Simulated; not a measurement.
All-electron atom: Cs4+ in [Kr] 4d10 5s1.5 5p3.5 (fractional occupations, a model configuration). Method: scalar-relativistic Kohn-Sham, PBEsol, spin-polarised, spherical densities, point nucleus; open shells are filled with parallel spins first (spin-orbit coupling, left out, can overturn this in heavy ions); computed with a radial shooting solver on a logarithmic mesh with Libxc functionals.

Local quantities along the radius. ELF = 1/(1 + alpha^2) is the electron localisation function; alpha = (tau - tau_W)/tau_unif compares the Pauli kinetic energy density with that of the uniform gas (summed over spins); 4 pi r^2 rho is in e/bohr; r v_xc is r times the local exchange-correlation potential of spin up (hartree bohr). tau is taken from the large components.

r (bohr)	ELF	alpha	4 pi r^2 rho	r v_xc
0.001598	0.999	0.02425	4.972	-0.1094
0.002097	0.999	0.02552	7.744	-0.1307
0.002775	0.999	0.02785	12.00	-0.1587
0.003672	0.999	0.03173	18.15	-0.1936
0.004858	0.999	0.03814	26.59	-0.2358
0.006428	0.998	0.04902	37.37	-0.2849
0.008505	0.995	0.06849	49.71	-0.3396
0.01116	0.989	0.1047	61.30	-0.3948
0.01477	0.967	0.1834	69.72	-0.4484
0.01954	0.883	0.3648	71.63	-0.4914
0.02586	0.627	0.7718	67.26	-0.5194
0.03421	0.355	1.349	62.79	-0.5424
0.04527	0.363	1.325	67.56	-0.6085
0.05942	0.600	0.8173	82.35	-0.7357
0.07862	0.749	0.5791	93.45	-0.8520
0.104	0.633	0.7618	84.75	-0.8950
0.1376	0.347	1.373	68.78	-0.8883
0.1821	0.459	1.085	71.95	-1.016
0.241	0.737	0.5970	78.98	-1.183
0.3163	0.679	0.6879	57.54	-1.159
0.4185	0.216	1.903	29.95	-0.9649
0.5537	0.487	1.027	29.06	-1.131
0.7326	0.771	0.5457	29.73	-1.273
0.9694	0.558	0.8896	17.04	-1.150
1.272	0.287	1.578	7.837	-1.007
1.684	0.590	0.8343	4.689	-1.064
2.228	0.760	0.5619	2.227	-0.9425
2.947	0.440	1.128	0.4897	-0.5675
3.9	0.036	5.138	0.04046	-0.4040
5.16	0.000	54.74	0.0009511	-0.1502

On this mesh the ELF has minima near r = 0.039, 0.16, 0.42, 1.3 bohr, which separate the shells, and maxima near 0.079 (0.75), 0.28 (0.76), 0.73 (0.77), 2.2 (0.76).

Self-consistent cycle (total energy in hartree, residual of the potential): 1: -7770.178475, 1e+01; 2: -7777.178788, 7e+00; 3: -7779.671384, 4e-01; 4: -7779.678332, 3e-01; 5: -7779.684303, 4e-02; 6: -7779.685209, 5e-03; 7: -7779.685234, 2e-04; 8: -7779.685237, 1e-04; 9: -7779.685236, 7e-06; 10: -7779.685236, 4e-06; 11: -7779.685236, 1e-06; 12: -7779.685236, 9e-08; 13: -7779.685236, 5e-09.

Cost: the calculation behind this needed 0.55 s of wall time on one thread of Intel Xeon Platinum 8259CL. The host was shared with other jobs.
